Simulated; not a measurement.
Results of a calculation; reference values are marked as such.
Task: The polonium ion Po+, configuration [Xe] 4f14 5d10 6s1 6p4 (not the ground configuration). Code: a radial shooting solver on a logarithmic mesh with Libxc functionals. Model: Dirac Kohn-Sham, PBEsol, spin-unpolarised, spherical densities, point nucleus; open shells fill j = l - 1/2 first. Some entries of the table are withheld. Estimate them.

orbital  occ.  eigenvalue (eV)  <r> (bohr)
1s1/2       2        -93092.83     0.01553
2s1/2       2        -16793.95     0.06466
2p1/2       2              (1)     0.05292
2p3/2       4              (2)     0.06209
3s1/2       2        -4082.394         (3)
3p1/2       2        -3787.804      0.1587
3p3/2       4        -3236.104      0.1754
3d3/2       4        -2755.707      0.1521
3d5/2       6        -2639.210      0.1572
4s1/2       2        -956.4255      0.3699
4p1/2       2        -827.8752      0.3705
4p3/2       4        -690.9028      0.4054
4d3/2       4        -482.4147      0.4080
4d5/2       6        -456.8635      0.4191
4f5/2       6        -185.6109         (4)
5s1/2       2        -181.0449      0.8097
4f7/2       8        -179.6323         (5)
5p1/2       2        -135.7619      0.8589
5p3/2       4        -108.5122      0.9465
5d3/2       4         -44.7500       1.149
5d5/2       6         -41.2768       1.188
6s1/2       1         -25.6297       2.005
6p1/2       2         -15.6293       2.379
6p3/2       2         -12.7051       2.676

Result: 
(1) 2p1/2 eigenvalue (eV): -16141.79
(2) 2p3/2 eigenvalue (eV): -13686.06
(3) 3s1/2 <r> (bohr): 0.1681
(4) 4f5/2 <r> (bohr): 0.4261
(5) 4f7/2 <r> (bohr): 0.4322

The calculation behind this took 0.2 s (wall time) on one thread (processor not recorded).
